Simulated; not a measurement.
All-electron atom: Db5+ in [Rn] 5f14. Method: scalar-relativistic Kohn-Sham, PBE, spin-polarised, spherical densities, finite nucleus; Fermi nuclear charge, rms radius 5.96 fm (estimated from 0.836 A^(1/3) + 0.57 fm); computed with a radial shooting solver on a logarithmic mesh with Libxc functionals.

Normalised radial functions P(r) = r R(r), r in bohr:

r,6s,6p,5f
0.002027,0.1508,0.0123,0.0000
0.003122,0.1664,0.0234,0.0000
0.004809,0.1607,0.0436,0.0000
0.007466,0.1132,0.0786,0.0001
0.0115,0.0085,0.1295,0.0006
0.01772,-0.1399,0.1846,0.0026
0.02729,-0.2408,0.1973,0.0110
0.04203,-0.1307,0.0859,0.0415
0.06526,0.2113,-0.1629,0.1365
0.1005,0.2930,-0.2597,0.3433
0.1548,-0.2503,0.1128,0.5962
0.2385,-0.3422,0.3601,0.5320
0.3703,0.5539,-0.2847,-0.1993
0.5704,0.1649,-0.4210,-1.0260
0.8787,-1.0585,0.6120,-1.0816
1.353,-0.8822,1.0020,-0.5894
2.102,-0.2066,0.4474,-0.1702
3.237,-0.0123,0.0629,-0.0215

6s: eigenvalue -137.01 eV, 5 radial nodes at r = 0.0118, 0.0506, 0.131, 0.285, 0.601 bohr, <r> = 1.10 bohr, 90 % of the charge inside 1.56 bohr. 6p: eigenvalue -88.909 eV, 4 radial nodes at r = 0.0497, 0.141, 0.317, 0.694 bohr, <r> = 1.37 bohr, 90 % of the charge inside 1.95 bohr. 5f: eigenvalue -76.815 eV, 1 radial node at r = 0.337 bohr, <r> = 0.887 bohr, 90 % of the charge inside 1.37 bohr.

Cost: the run behind this needed 0.33 s on one thread (processor not recorded).
